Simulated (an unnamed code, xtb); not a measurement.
Species: TiH, charge 0, multiplicity 4. The spin state was set by rule; other spins were not relaxed. SMILES: [TiH]

Atoms: Ti1, H2. Bonds: Ti1-H2.

Optimised bond lengths (Å) and angles (degrees) at several levels: GFN-FF with xtb; GFN1-xTB with xtb; HF/def2-TZVP with the unnamed code; SVWN5/def2-TZVP with the unnamed code; PBE0/def2-TZVP with the unnamed code.

```
coordinate  GFN-FF  GFN1-xTB  HF/def2-TZVP  SVWN5/def2-TZVP  PBE0/def2-TZVP
----------  ------  --------  ------------  ---------------  --------------
Ti1-H2       1.443     1.544         1.855            1.734           1.754
```
